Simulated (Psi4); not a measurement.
C$_{3}$H$_{7}$O, charge +1, singlet, geometry from GFN2-xTB. Base run: SVWN/6-31G* run with Psi4.

Geometry (Å):
```xyz
11

O     -0.1220    -0.1194     1.3280
C     -0.0080    -0.0110     0.0688
C      0.0737     1.2836    -0.6023
C      0.0485    -1.2534    -0.6959
H     -0.3228     2.1043    -0.0049
H      0.3327    -2.0966    -0.0682
H     -0.4023     1.2625    -1.5820
H      1.1305     1.5022    -0.7978
H      0.6926    -1.1685    -1.5694
H     -0.9559    -1.4669    -1.0800
H     -0.1846     0.7031     1.8543
```
Charge +1, spin multiplicity 1.
All else is at Psi4's defaults (density fitting, Cartesian functions).
Base energy -192.43614 Eh.

Variants of this job, named by their change:

```
change                               ΔE vs base (mEh)  SCF cycles  grid points  basis functions
-----------------------------------  ----------------  ----------  -----------  ---------------
base                                            0.000           9       234808               74
dft_spherical_points = 110                     -0.149           9        85595               74
e_convergence = 1e-4                            0.000           9       234808               74
scf_type = disk_df                              0.000           9       234808               74
scf_type = pk                                   0.065           9       234808               74
dft_pruning_scheme = treutler                  -0.008           9       128784               74
scf_type = mem_df                               0.000           9       234808               74
puream = true                                  10.596           9       234808               70
d_convergence = 1e-8                            0.000          12       234808               74
guess = modhuckel                               0.000          10       234808               74
guess = sadno                                   0.000          10       234808               74
guess = core                                    0.000          14       234808               74
df_basis_scf = def2-universal-jkfit             0.009           9       234808               74
```
